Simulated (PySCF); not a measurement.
Constitutional and geometric isomers with formula C2H4BN. Isolated molecules, 0 K electronic values unless said otherwise. One relaxed conformer stands for each flexible species; it need not be the lowest. Strings in code marks are SMILES. All members: neutral, multiplicity 1. Level: PBE-D3(BJ)/def2-TZVP // CAM-B3LYP-D3(BJ)/def2-TZVP (PySCF). Delta-SCF ions had no search for a lower state.  The removal energy is E(N − 1 electrons) − E(N electrons) at the parent's geometry; ε(HOMO) is measured against the vacuum level.

```
species                               −ε(HOMO) (eV)  vertical ionisation energy (Delta-SCF) (eV)
------------------------------------  -------------  -------------------------------------------
`[H]/B=C/N=C` (B–C–N–C torsion 180°)           5.50                                         8.65
`[H]/N=C\B=C` (C–B–C–N torsion 3°)             5.92                                         9.13
`[H]/N=C\C=B` (B–C–C–N torsion 180°)           5.95                                         9.12
`BNC#C` (H–B–N–C torsion 0°)                   6.17                                         9.54
`C=CB=N` (C–C–B–N torsion 179°)                6.51                                     withheld
`CBC#N`                                        8.09                                        11.45
```

Fit vertical ionisation energy (Delta-SCF) = a + b·x to the 5 complete rows by least squares, with x = −ε(HOMO) in eV. Give a, b and the rms residual, and predict the withheld value.

Means of the 5 rows: x̄ = 6.326, ȳ = 9.578 eV. Σ(x − x̄)² = 4.1245 and Σ(x − x̄)(y − ȳ) = 4.4288, so b = 1.074 and a = ȳ − b·x̄ = 2.784 eV. The rms residual is 0.066 eV. At x = 6.51 the line gives 9.78 eV. The run for `C=CB=N` (C–C–B–N torsion 179°) gave 9.73 eV, so the line is off by 0.05 eV, within twice the rms residual.

Codes: PySCF.
